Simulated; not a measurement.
Calculated with an electronic-structure code (gas phase, PBE0-D4/def2-TZVP geometries, no zero-point term in ΔE). CBS: MP2 limit from def2 TZ/QZ plus the TZ coupled-cluster correction, frozen cores. DFT in def2-TZVPP. For Ge, Se outer-core shells are correlated without core-valence functions, which leaves a few kJ/mol of doubt a bond. Scalar relativity is left out up to krypton. Each species was taken in one conformer, which may not be the lowest.

`[GeH3][Se][GeH3]` + ethanol → `CC[O][GeH3]` + `[GeH3][SeH]`  (ligand exchange at a Ge–Se bond)

```json
{"level": "r2SCAN-D4", "ΔE (kcal/mol)": "9.4"}
{"level": "PBE0-D4", "ΔE (kcal/mol)": "11.3"}
{"level": "r2SCAN0-D4", "ΔE (kcal/mol)": "10.3"}
{"level": "ωB97X-V", "ΔE (kcal/mol)": "8.4"}
{"level": "PBE", "ΔE (kcal/mol)": "10.3"}
{"level": "PBE0", "ΔE (kcal/mol)": "10.9"}
{"level": "HF/def2-SVP", "ΔE (kcal/mol)": "6.7"}
{"level": "SCS-MP2/def2-QZVPP", "ΔE (kcal/mol)": "8.4"}
```

(1) What does CCSD(T)/CBS give? (Best estimate.)

Largest T1 diagnostic among the species: 0.011.

Answers

(1) The calculation gave: +9.7 kcal/mol. The listed levels differ from it by -0.3, 1.6, 0.6, -1.3, 0.6, 1.2, -3.0, -1.3 kcal/mol.

The D4 term adds +0.7 kcal/mol with B3LYP and +0.4 kcal/mol with PBE0; it sums over pairs of atoms, weighted by their polarisabilities, and B3LYP, whose exchange is more repulsive, gets the larger term. From r2SCAN to r2SCAN0 (25 % exact exchange), in def2-TZVPP and without D4, ΔE moves by +0.9 kcal/mol.

B3LYP here is the variant with VWN-RPA as its local correlation; programs differ in this.

CCSD(T)/CBS has its own doubt, a few kJ/mol and more with outer-core shells, so smaller differences from it don't rank the levels.

Wall-clock times of runs on species here (6 to 12 atoms): PBE0-D4/def2-TZVPP single point (4 runs), 2.2 to 3.3 s each; CCSD(T)/def2-SVP single point (4 runs), 2 to 11 s each; PBE0-D4/def2-TZVP relaxation (4 runs), 11 to 21 s each; CCSD(T)/def2-TZVPP single point (4 runs), 30 s to 4.1 min each. They ran on 2 to 4 threads of various Arm Neoverse processors (where recorded). Some hosts were shared with other jobs. The program was a development build.
